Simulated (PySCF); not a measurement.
A PySCF script (with the pyscf-properties extension) for the NMR shieldings of SMILES [S](C)[GeH2][CH]1CC1, C$_{4}$H$_{10}$GeS, on a GFN2-xTB geometry:

```python
import basis_set_exchange as bse
import numpy as np
from pyscf import gto, dft
from pyscf.prop import nmr

atoms = """
C     1.684905   -1.734857   -0.809275
S     1.668622   -0.250252   -1.874933
Ge    0.723038    1.170056   -0.466707
C    -1.051125    0.564515    0.127389
C    -1.159813   -0.322670    1.334538
C    -1.623504    1.091140    1.410766
H     2.157090   -2.520394   -1.388852
H     0.669173   -2.022013   -0.554134
H     2.265748   -1.537862    0.087322
H     0.684697    2.502134   -1.169916
H     1.598871    1.315040    0.765560
H    -1.761900    0.373662   -0.668510
H    -1.897003   -1.112362    1.329898
H    -0.251006   -0.580241    1.862852
H    -2.684853    1.286036    1.451564
H    -1.030539    1.787011    1.987219
"""
names = dict.fromkeys(["C", "S", "Ge", "H"], "pcSseg-1")
basis = {el: gto.basis.parse(bse.get_basis(n, elements=[el], fmt="nwchem")) for el, n in names.items()}
mol = gto.M(atom=atoms, basis=basis, charge=0, verbose=0)
mf = dft.RKS(mol, xc="PBE0")
mf.grids.level = 2
mf.grids.alignment = dft.numint.BLKSIZE   # the property module wants whole blocks of grid points
mf.conv_tol = 1e-9
mf.kernel()

calc = nmr.RKS(mf)   # GIAO
C = mf.mo_coeff
Co = C[:, mf.mo_occ > 0]
resp = mf.gen_response(singlet=True, hermi=2)
def vind(x):   # induced exchange potential for any number of trial vectors
    d = np.einsum("pi,xij,qj->xpq", C, 2 * x.reshape(-1, C.shape[1], Co.shape[1]), Co, optimize=True)
    return np.einsum("xpq,pi,qj->xij", resp(d - d.transpose(0, 2, 1)), C, Co, optimize=True).ravel()
mo1, _ = nmr.rhf.solve_mo1(calc, with_cphf=vind)
sigma = calc.kernel(mo1)
for i, s in enumerate(sigma):   # ppm
    print("%2d %-2s %9.2f" % (i, mol.atom_pure_symbol(i), np.trace(s) / 3))
```

Question: What does it print?

Answer: 
```
 0 C     171.22
 1 S     682.69
 2 Ge   1369.59
 3 C     186.54
 4 C     182.18
 5 C     186.49
 6 H      29.62
 7 H      29.23
 8 H      29.70
 9 H      26.84
10 H      27.63
11 H      31.63
12 H      30.93
13 H      31.43
14 H      31.11
15 H      31.61
```

These numbers come from an equivalent density-fitted implementation of the same equations, which agrees with the script to about 0.01 ppm for H and up to a few tenths of a ppm for heavy atoms, so last digits may differ.

Relativistic effects, spin–orbit coupling among them, are left out; they matter for Ge and for the light atoms bonded to it.

Size and cost of the density-fitted run: 183 basis functions, 23 s wall time on 1 thread of an x86-64 server CPU, shared host.
